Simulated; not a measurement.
Results of a calculation; reference values are marked as such.
Exchange energies: the exact (Fock) value of the Kohn-Sham orbitals and density-functional approximations, as 100 (|E| - |E exact|)/|E exact|, negative where the magnitude is too small. Species: Be2+ [He]; Ag [Kr] 4d10 5s1; Mc [Rn] 5f14 6d10 7s2 7p3. Level of theory: non-relativistic Kohn-Sham, PBE, spin-polarised, spherical densities, point nucleus (a radial shooting solver on a logarithmic mesh with Libxc functionals). Every spin shell is full or empty, so the densities are truly spherical. Functionals are evaluated on that one density, not self-consistently.

| functional | Be2+ | Ag | Mc |
|---|---|---|---|
| exact (hartree) | -2.26464 | -143.872 | -620.459 |
| LDA | -14.00 | -4.93 | -3.26 |
| PBE | -1.58 | -0.38 | -0.36 |
| PBEsol | -5.95 | -2.27 | -1.59 |
| revPBE | -0.12 | -0.24 | -0.30 |
| PW86 | +0.24 | -0.11 | -0.54 |
| SOGGA | -6.17 | -2.28 | -1.59 |
| B86b | -0.62 | +0.05 | -0.07 |
| EV93 | +4.35 | -0.21 | -0.63 |
| TPSS | +0.24 | -0.22 | -0.54 |
| revTPSS | +0.21 | -0.86 | -0.90 |
| SCAN | +0.26 | +0.22 | -0.08 |
| r2SCAN | +0.26 | -0.06 | -0.29 |
| TASK | +0.26 | -2.26 | -1.61 |

Time and hardware: 3 timed runs behind this needed 0.12 to 0.55 s of wall time each, on one thread (processor not recorded).
